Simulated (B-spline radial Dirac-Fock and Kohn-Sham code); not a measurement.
# Subshell cross sections of Cm⁶⁺, photon energy 6000 eV

System: curium as Cm⁶⁺ in the configuration [Rn] 5f4.

Level of theory: independent-particle photoionisation in a Dirac-Hartree-Slater potential with a Latter tail, all multipoles, thresholds from Dirac-Fock ΔSCF; a radial B-spline solver. The asymmetry parameter β is from the dipole term alone. Kinetic energies are from the vacuum level. Open shells are spread statistically over j, without multiplet splitting.

```tsv
subshell	electrons	binding (eV)	kinetic (eV)	σ (kb)	β
M3 (3p3/2)	4	4942.1	1057.9	44.9	1.18
M4 (3d3/2)	4	4322.1	1677.9	61.7	1.01
M5 (3d5/2)	6	4107.2	1892.8	?	?
N1 (4s)	2	1786.3	4213.7	4.17	1.73
N2 (4p1/2)	2	1603.7	4396.3	5.48	1.67
N3 (4p3/2)	4	1308.1	4691.9	12.3	1.67
N4 (4d3/2)	4	1018.8	4981.2	11.7	1.40
N5 (4d5/2)	6	965.3	5034.7	15.5	1.35
N6 (4f5/2)	6	582.7	5417.3	4.31	1.01
N7 (4f7/2)	8	568.7	5431.3	5.25	0.97
O1 (5s)	2	482.5	5517.5	1.22	1.75
O2 (5p1/2)	2	406.9	5593.1	1.47	1.72
O3 (5p3/2)	4	333.6	5666.4	3.11	1.72
O4 (5d3/2)	4	219.0	5781.0	2.41	1.45
O5 (5d5/2)	6	207.8	5792.2	3.16	1.37
O6 (5f5/2)	1.71	88.10	5911.9	0.171	1.01
O7 (5f7/2)	2.29	86.49	5913.5	0.206	0.97
P1 (6s)	2	137.6	5862.4	0.291	1.75
P2 (6p1/2)	2	110.6	5889.4	0.317	1.73
P3 (6p3/2)	4	94.96	5905.0	0.652	1.73
```

Q: What are σ and β for M5 (3d5/2)?

A: σ = 81.9 kb, the largest of all subshells and 31 % of the total, and β = 1.14.

Values without a named source are computed, but for edge energies of neutral atoms, which are taken from tables.
